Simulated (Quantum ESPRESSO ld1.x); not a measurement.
All-electron atom: Ra II in [Rn] 7s1. Method: scalar-relativistic Kohn-Sham, LDA (Slater exchange, Perdew-Wang correlation), spin-polarised, spherical densities, point nucleus; open shells are filled with parallel spins first; computed with ld1.x of Quantum ESPRESSO 7.5.

Radial electron density D(r) = 4 pi r^2 rho(r):

```
   r/bohr * D(r) (the largest magnitude, 170, reaches the edge; | marks zero)
 0.001272 |       *
 0.001751 |           *
 0.002412 |                *
 0.003322 |                       *
 0.004574 |                              *
 0.006299 |                                    *
 0.008675 |                                       *
  0.01195 |                                      *
  0.01645 |                                   *
  0.02266 |                                    *
   0.0312 |                                              *
  0.04297 |                                                      *
  0.05917 |                                                 *
  0.08148 |                                           *
   0.1111 |                                                  *
    0.153 |                                              *
   0.2107 |                               *
   0.2902 |                                   *
   0.3996 |                            *
   0.5503 |             *
   0.7578 |         *
    1.044 |     *
    1.437 |  *
    1.979 | *
    2.726 |*
    3.753 *
    5.169 *
    7.118 *
    9.803 *
```

D(r) has 4 maxima, at r = 0.00930, 0.0452, 0.125, 0.314 bohr, and minima at 0.0185, 0.0799, 0.224 bohr, inside which lie 1.86, 10.91, 30.07 electrons.

Time and hardware: the run behind this took 2.3 s on one thread (processor not recorded).
